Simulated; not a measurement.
Ionisation ladder of californium, from Cf VIII to Cf XVI. Each ion is in the ground configuration listed by NIST, and IE = E(next ion) - E(this ion). Calculated with a radial shooting solver on a logarithmic mesh with Libxc functionals: scalar-relativistic Kohn-Sham, PBE, spin-polarised, spherical densities, finite nucleus; open shells are filled with parallel spins first (spin-orbit coupling, left out, can overturn this in heavy ions); Fermi nuclear charge, rms radius 5.84 fm (estimated from 0.836 A^(1/3) + 0.57 fm).

species  configuration  IE, Delta-SCF (eV)  -e(HOMO) (eV)   HOMO  <r> HOMO (bohr)  IE, NIST (eV)    kind  error (eV)
Cf VIII       [Rn] 5f5              115.95         105.89  5f up            0.982            113  theory        +3.1
Cf IX         [Rn] 5f4              142.52         126.06  5f up            0.959            133  theory        +9.5
Cf X      [Hg] 5f7 6p2              144.94         134.52  5f up            0.985            152  theory        -7.1
Cf XI     [Hg] 5f6 6p2              166.26         155.46  5f up            0.962            178  theory       -11.7
Cf XII    [Hg] 5f5 6p2              188.34         177.18  5f up            0.940            201  theory       -12.7
Cf XIII   [Hg] 5f4 6p2              211.13         196.69  6p up             1.32            225  theory       -13.9
Cf XIV    [Hg] 5f3 6p2              224.09         215.84  6p up             1.29            247  theory       -22.9
Cf XV     [Hg] 5f3 6p1              240.97         232.68  6p up             1.28            265  theory       -24.0
Cf XVI        [Hg] 5f3              274.42         262.15  5f up            0.882            286  theory       -11.6

Reference values: NIST Atomic Spectra Database (exp. = measured, semi-emp. = semi-empirical, theory = theoretical value adopted there). The ionisation energy per charge of the ion left behind rises most, in proportion, at Cf IX ([Rn] 5f4), from 14.494 to 15.835 eV. Open shells are spherical and high-spin; term and fine-structure splittings are not resolved. Spin-orbit splitting is averaged out at the scalar-relativistic level.

Time and hardware: 10 timed runs behind this took 0.32 to 3.8 s of wall time each (median 0.34 s), on one thread (processor not recorded).
